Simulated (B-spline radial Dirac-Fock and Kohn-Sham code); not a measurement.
**Kohn-Sham estimates against Dirac-Fock for the levels of Es¹¹⁺**

System: Es¹¹⁺, [Xe] 4f14 5d10 5f6 6s2 6p2.

The density-functional columns are spherical, spin-unpolarised Dirac-Kohn-Sham results without Breit or QED terms: −ε is minus the orbital energy of the initial state and ΔSCF the difference of two total energies. The reference in the last column comes from Dirac-Fock (average of configuration) total-energy differences with a finite nucleus, the Breit interaction including its frequency dependence, and self-energy and vacuum-polarisation corrections. All numbers are from an atomic code on a B-spline grid, in eV; a selection of levels is shown. For the 1s level of heavy atoms much of the gap between ΔSCF and the reference is the Breit and QED part, -955.9 eV here; for other levels the error of the functional can be larger.

```tsv
level	LDA −ε	LDA ΔSCF	Dirac-Fock
K (1s)	138678.3	139557.1	138595.9
L1 (2s)	26805.7	26981.0	26995.7
L2 (2p1/2)	25966.8	26198.2	26067.6
L3 (2p3/2)	20423.7	20594.8	20586.3
M1 (3s)	7062.1	7118.6	7192.7
M2 (3p1/2)	6668.7	6730.2	6770.6
M3 (3p3/2)	5367.2	5418.9	5473.3
M4 (3d3/2)	4742.7	4804.6	4823.0
M5 (3d5/2)	4490.5	4549.2	4574.7
N1 (4s)	2010.4	2037.8	2091.1
N2 (4p1/2)	1827.3	1854.9	1895.7
N3 (4p3/2)	1475.0	1499.8	1541.8
N4 (4d3/2)	1183.9	1209.1	1235.1
N5 (4d5/2)	1120.9	1145.5	1171.9
N6 (4f5/2)	737.2	763.1	766.1
N7 (4f7/2)	719.8	745.3	749.2
O1 (5s)	602.5	618.3	636.5
O2 (5p1/2)	526.7	542.1	553.9
O3 (5p3/2)	434.2	448.4	463.0
O4 (5d3/2)	321.7	335.1	338.5
O5 (5d5/2)	307.5	320.7	324.5
O6,7 (5f)	178.0	189.4	186.6
P1 (6s)	223.0	232.5	229.0
P2,3 (6p)	181.0	189.4	186.9
```

Values without a named source are computed, but for edge energies of neutral atoms, which are taken from tables.
